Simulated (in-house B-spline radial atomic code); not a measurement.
## LDA VWN5 excitations of Hs8+

Method: LDA VWN5. Computed with a B-spline radial code for spherical atoms: linear response of the closed shell [Rn] 5f14 with the functional's adiabatic kernel; scalar-relativistic (spin-free one-electron X2C), finite nucleus, no spin-orbit coupling, no double excitations, S, P, D and F terms only; shells from n = 4 respond. Only terms of natural parity with L up to 3 were computed.

Spin-orbit coupling is strong here, so these LS terms don't match observed levels.

Command:
```bash
python run_td.py task.json out
```
Settings (radii: box in bohr, nucleus in fm):
```
Z                        108
electrons                100
configuration            [Rn] 5f14
hamiltonian              x2c
method                   lda,vwn
box_radius               11.59
rms_radius               5.96664
intervals                68
```

Time taken, with all properties: 3 s on 1 thread of AMD EPYC 9R45 96-Core Processor (Zen 5), on a shared host.

The lowest states, in the order of their Tamm-Dancoff energies; the method's threshold (minus the highest occupied level) is 147.67 eV. Labels give the largest channel, * marks a mixed state, and oscillator strengths are full-response dipole values. Semilocal kernels can invert the small singlet-triplet splittings of Rydberg terms. Energies in eV:

| state | full response | Tamm-Dancoff | oscillator strength |
| --- | --- | --- | --- |
| 5f → 6d 3P* | 48.87 | 48.92 | - |
| 5f → 6d 3F | 49.57 | 49.58 | - |
| 5f → 6d 1F | 50.36 | 50.37 | - |
| 6p → 6d 3P* | 50.85 | 50.87 | - |
| 6p → 6d 3F | ? | ? | - |
| 5f → 6d 1P | ? | ? | ? |
| 6p → 6d 1F | 53.04 | 53.11 | - |
| 5f → 7s 3F | 59.38 | 59.38 | - |
| 5f → 7s 1F | 59.63 | 59.63 | - |

Problem. Where does 5f → 6d 1P lie?

Solution. At 51.27 eV in full response, 51.41 eV in Tamm-Dancoff, oscillator strength 0.00225.

Problem. Where does 6p → 6d 3F lie?

Solution. At 51.09 eV in full response, 51.10 eV in Tamm-Dancoff.

Problem. How large is the singlet-triplet splitting of 5f → 6d (F terms) in Tamm-Dancoff?

Solution. 0.783 eV, from the unrounded values.

Problem. What polarisabilities and dispersion coefficient does the method give?

Solution. Dipole 2.097 bohr³, quadrupole 2.251 bohr⁵, C6 10.16 hartree·bohr⁶ for two such species.
